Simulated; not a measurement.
Numerical settings for neutral radon, [Rn]. Method: scalar-relativistic Kohn-Sham, BLYP, spin-polarised, spherical densities, finite nucleus; Fermi nuclear charge, rms radius 5.6915 fm; computed with a radial shooting solver on a logarithmic mesh with Libxc functionals. The defaults (mesh step 0.008 in ln r, mesh end at 40 bohr or more with all orbitals vanishing there, Anderson mixing 0.5 over 9 steps, residual threshold near 1e-9 with the energy settled to 1e-9 hartree or 1e-11 of itself, here a cap of 61 iterations) give E = -23548.516 hartree and 6p at -7.543 eV in 15 iterations. Run on one thread of a shared host, so times are rough (Intel(R) Xeon(R) Platinum 8559C): 0.29 s of CPU time, 0.29 s wall, 15 iterations on 2440 mesh points. Changes against that run (0 stands for a change within the tolerance of the run):

mesh step in ln r 0.005: iterations 15; converged yes; E (mhartree) 0; e(6p) (meV) 0; CPU (s) 0.46
mesh step in ln r 0.02: iterations 14; converged yes; E (mhartree) +0.00118; e(6p) (meV) 0; CPU (s) 0.13
mesh step in ln r 0.05: iterations 14; converged yes; E (mhartree) +0.249; e(6p) (meV) 0; CPU (s) 0.06
mesh end (bohr) 20: iterations 15; converged yes; E (mhartree) 0; e(6p) (meV) 0; CPU (s) 0.31
mesh end (bohr) 3: iterations 13; converged level above zero; E (mhartree) +3.17e+03; e(6p) (meV) +2.36e+04; CPU (s) 0.26
residual threshold 1e-13: iterations 30; converged yes; E (mhartree) 0; e(6p) (meV) 0; CPU (s) 0.45
residual threshold 0.01: iterations 9; converged yes; E (mhartree) 0; e(6p) (meV) +0.847; CPU (s) 0.24
mixing 0.2: iterations 19; converged yes; E (mhartree) 0; e(6p) (meV) 0; CPU (s) 0.37
linear mixing, mixing 0.8: iterations 61; converged no; E (mhartree) 0; e(6p) (meV) 0; CPU (s) 1.1
linear mixing, mixing 0.5: iterations 30; converged yes; E (mhartree) 0; e(6p) (meV) 0; CPU (s) 0.48
mixing history 3: iterations 17; converged yes; E (mhartree) 0; e(6p) (meV) 0; CPU (s) 0.3
iteration cap 5: iterations 5; converged no; E (mhartree) +3.15; e(6p) (meV) +156; CPU (s) 0.13

Settled on a wrong energy, with an occupied level pushed above zero by the early mesh end: mesh end (bohr) 3 (+3.17 hartree). Apart from these: no run marked as converged misses the energy by more than 1 mhartree. A mesh that ends early acts as a hard wall.
